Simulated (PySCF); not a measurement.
Ga2(mu-F)2(F)4 (F6Ga2), SMILES [Ga]([F])([F])[F].[F][Ga]([F])[F] (of the two monomers; the molecule is their bridged dimer), neutral, multiplicity 1.

Geometry: B3LYP-D3(BJ)/def2-SVP. The isomer is the one that the SMILES or the coordinates give; other isomers of the formula were not compared.

The numbers are results of PySCF with TDA-PBE0/def2-SVPD, not measurements.

Vertical excitations. Isolated molecule, no solvent. State labels are in the subgroup D2h.

```tsv
state	symmetry	energy (eV)	λ (nm)	f	main pairs
S1	B3g	7.75	160	0.000	HOMO→LUMO 89 %
S2	B2u	7.75	160	0.020	HOMO−1→LUMO 89 %
S3	B1g	7.77	159	0.000	HOMO−2→LUMO 89 %
S4	Au	7.79	159	0.000	HOMO−3→LUMO 88 %
S5	B1u	7.97	156	0.158	HOMO−4→LUMO 89 %
S6	B2g	7.99	155	0.000	HOMO−5→LUMO 92 %
T1	B3g	7.34	169	0	HOMO→LUMO 81 %, HOMO−1→LUMO+1 16 %
T2	B2u	7.35	169	0	HOMO−1→LUMO 81 %, HOMO→LUMO+1 16 %
```
Triplets are in the Tamm–Dancoff approximation.
